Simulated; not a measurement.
Results at the PBE0-D4/def2-TZVP geometry: LUMO energy (B3LYP/def2-TZVPP) -1.12 eV; HOMO–LUMO gap (ωB97M-V/def2-TZVPP) 11.39 eV; HOMO energy (PBE/def2-TZVPP) -6.68 eV.

**Question.** Which molecule gave them?
A. `OOO`
B. `CC(=O)C#N`
C. `[F][Y]`
D. `CC(Br)Br`

**Answer.** D. The others give `[F][Y]`: -2.20, 6.44, -4.17; `OOO`: 0.02, 13.39, -6.59; `CC(=O)C#N`: -2.75, 11.08, -7.07.

B3LYP here is the variant with VWN-RPA as its local correlation; programs differ in this.

Wall times of runs on species here: PBE0-D4/def2-TZVP vibrational analysis (3 runs), 9.5 s to 1.9 min each. They ran on 2 to 4 threads of AMD EPYC 7R13 or Arm Neoverse V2, plus one NVIDIA H100 GPU for one of the runs. Shared hosts and GPUs; development build.
